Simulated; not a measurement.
Results of a calculation; reference values are marked as such.
Exchange energies: the exact (Fock) value of the Kohn-Sham orbitals and density-functional approximations, as 100 (|E| - |E exact|)/|E exact|, negative where the magnitude is too small. Species: Li [He] 2s1; He [He]; Dy65+ 1s1. Code: a radial shooting solver on a logarithmic mesh with Libxc functionals. Model: non-relativistic Kohn-Sham, exchange-only PBE, spin-polarised, spherical densities, point nucleus. Every spin shell is full or empty, so the densities are truly spherical. Functionals are evaluated on that one density, not self-consistently.

\begin{tabular}{lrrr}
functional & Li & He & Dy65+ \\ \hline
exact (hartree) & -1.76643 & -1.00853 & -20.6186 \\
LDA & -13.49 & -13.57 & -14.23 \\
B88 & -0.07 & +0.44 & -0.87 \\
PBEsol & -5.49 & -5.24 & -6.33 \\
PW91 & -0.73 & -0.37 & -1.79 \\
OPTX & +0.11 & +0.46 & -0.61 \\
AM05 & -10.44 & -10.30 & -11.02 \\
SOGGA & -5.67 & -5.45 & -6.56 \\
APBE & +0.55 & +0.97 & -0.56 \\
TPSS & +0.49 & +0.74 & 0.00 \\
SCAN & +0.18 & +0.75 & 0.00 \\
r2SCAN & +0.16 & +0.75 & 0.00 \\
MS2 & +0.65 & +1.00 & 0.00 \\
MVS & +0.14 & +0.82 & 0.00 \\
\end{tabular}

Run times: 3 timed runs behind this needed 0.04 to 0.07 s of wall time each, on one thread (processor not recorded).
